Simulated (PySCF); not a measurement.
NMR parameters of Ga(OEt2)H3

Ga(OEt2)H3, C4H13GaO, point group C1.

Bonds: Ga1-O2, O2-C3, O2-C5, C3-C4, C5-C6. Ga1 carries H17, H18, H19; C3 carries H7, H8; C4 carries H9, H10, H11; C5 carries H12, H13; C6 carries H14, H15, H16.

GIAO calculations in PySCF on the PBE0-D3(BJ)/def2-SVP structure: isolated species, non-relativistic, equivalent atoms averaged; basis pcSseg-1 (pcSseg-2 on Ga).

**Question.** Give the isotropic shieldings (ppm) with B3LYP, PBE, PBE0.

**Answer.** 
```csv
atoms,environment,B3LYP,PBE,PBE0
Ga1,"Ga bonded to O, 3 H",1435,1390,1460
O2,"oxygen bonded to 2 C, Ga",286.4,278.0,294.1
C3/C5,"carbon bonded to C, O, 2 H",104.3,103.2,110.9
C4/C6,"carbon bonded to C, 3 H",161.0,161.8,166.7
H17/H18/H19,hydrogen on a Ga bonded to O,26.66,26.20,26.51
H7/H8/H12/H13,"hydrogen on a carbon bonded to C, O",27.64,27.35,27.54
H9/H10/H11/H14/H15/H16,hydrogen on a carbon bonded to C,30.03,29.86,29.93
HOMO–LUMO gap (eV),–,7.35,5.69,7.76
```

**Question.** And the chemical shifts, against references computed in the same way?

**Answer.** 
```csv
atoms,"nucleus, reference",B3LYP,PBE,PBE0
Ga1,"$^{71}$Ga, [Ga(H2O)6]3+",364,358,357
O2,"$^{17}$O, H2O",47.6,56.7,40.4
C3/C5,"$^{13}$C, TMS",75.0,76.9,73.5
C4/C6,"$^{13}$C, TMS",18.3,18.2,17.7
H17/H18/H19,"$^{1}$H, TMS",4.72,5.00,4.76
H7/H8/H12/H13,"$^{1}$H, TMS",3.74,3.85,3.72
H9/H10/H11/H14/H15/H16,"$^{1}$H, TMS",1.36,1.34,1.34
```

**Question.** Which part of the shielding of Ga1 depends on the functional?

**Answer.** Diamagnetic: B3LYP 2641, PBE 2642, PBE0 2642 ppm; paramagnetic: B3LYP -1206, PBE -1252, PBE0 -1182 ppm. The diamagnetic part, set mainly by inner electrons, hardly moves; the paramagnetic part goes with low-lying magnetically allowed excitations and carries the spread.

**Question.** What couplings does PBE/pcJ-1 (pcSseg-1 on Ga) (without the spin–dipole term) give?

**Answer.** $^{1}J$(C3,H7) = 136.7, $^{1}J$(C4,H9) = 122.2, $^{1}J$(C3,C4) = 32.9, $^{1}J$(O2,C3) = 22.3, $^{2}J$(H17,H18) = 19.3, $^{2}J$(H9,H10) = -12.7, $^{2}J$(H7,H8) = -12.4, $^{2}J$(O2,H17) = -6.9, $^{2}J$(O2,H7) = -6.4, $^{2}J$(C3,H9) = -2.9, $^{3}J$(H7,H9) = 7.6, $^{3}J$(C3,H12) = 6.3, $^{3}J$(O2,H9) = -4.2 Hz (averaged over equivalent pairs; isotopes $^{13}$C, $^{1}$H, $^{17}$O).

Relativistic effects, spin–orbit coupling among them, are left out; they matter for Ga and for the light atoms bonded to it. Experimental scales use liquid or dissolved standards, which lie at an offset from isolated H2O (liquid H2O: subtract about 36 ppm).

Wall times with 19 atoms in the input: B3LYP/pcSseg-1 Ga:pcSseg-2 NMR shielding, 88 s; PBE0/pcSseg-1 Ga:pcSseg-2 NMR shielding, 2.1 min; PBE/pcSseg-1 Ga:pcSseg-2 NMR shielding, 2.2 min; PBE/pcJ-1 Ga:pcSseg-1 indirect spin-spin coupling, 2.8 min. They ran on one thread of Intel Xeon at 2.5 GHz. The times give a sense of scale, and aren't a controlled comparison. The hosts were shared with other jobs, which can slow a run.
